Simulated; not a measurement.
Tc II, configuration [Ar] 3d10 4s2 4p4 4d5 5s1 5p2 (not the ground configuration). All-electron calculation, non-relativistic Kohn-Sham, PBE, spin-unpolarised, spherical densities, point nucleus; relativity is left out, which matters for an element this heavy. Program: a radial shooting solver on a logarithmic mesh with Libxc functionals.

Normalised radial functions P(r) = r R(r), r in bohr:

```
   r/bohr * 3d, o 4p (the largest magnitude, 1.61, reaches the edge; | marks zero, & curves that meet)
 0.002527                             &
 0.002942                             &
 0.003453                             &
  0.00402                             &
 0.004717                             &
 0.005491                             &
 0.006393                             &
 0.007502                             &
 0.008734                             &
  0.01025                             *o
  0.01193                             *o
  0.01389                             *o
   0.0163                             *o
  0.01898                             *o
  0.02227                             * o
  0.02592                             * o
  0.03018                             |* o
  0.03542                             |*  o
  0.04123                             |*  o
  0.04838                             | *  o
  0.05633                             |  *  o
  0.06557                             |   * o
  0.07695                             |    *o
  0.08958                             |     o*
   0.1051                             |    o   *
   0.1224                             |   o       *
   0.1425                             | o            *
   0.1672                            o|                 *
   0.1946                         o   |                     *
   0.2266                      o      |                       *
   0.2659                    o        |                         *
   0.3096                   o         |                          *
   0.3633                    o        |                         *
   0.4229                       o     |                       *
   0.4923                            o|                    *
   0.5778                             |    o           *
   0.6726                             |         o *
   0.7893                             |       *      o
   0.9189                             |    *            o
     1.07                             |  *              o
    1.255                             |*              o
    1.461                             |*           o
    1.715                             *        o
    1.997                             *     o
    2.324                             *  o
    2.728                             * o
    3.175                             *o
    3.726                             &
    4.338                             &
     5.05                             &
    5.926                             &
    6.899                             &
    8.096                             &
    9.426                             &
    10.97                             &
    12.88                             &
    14.99                             &
    17.59                             &
    20.48                             &
```

3d: eigenvalue -278.18 eV, 0 radial nodes, <r> = 0.398 bohr, 90 % of the charge inside 0.633 bohr. 4p: eigenvalue -64.864 eV, 2 radial nodes at r = 0.158, 0.510 bohr, <r> = 1.15 bohr, 90 % of the charge inside 1.68 bohr.

Run time: the run behind this took 0.15 s of wall time on one thread (processor not recorded).
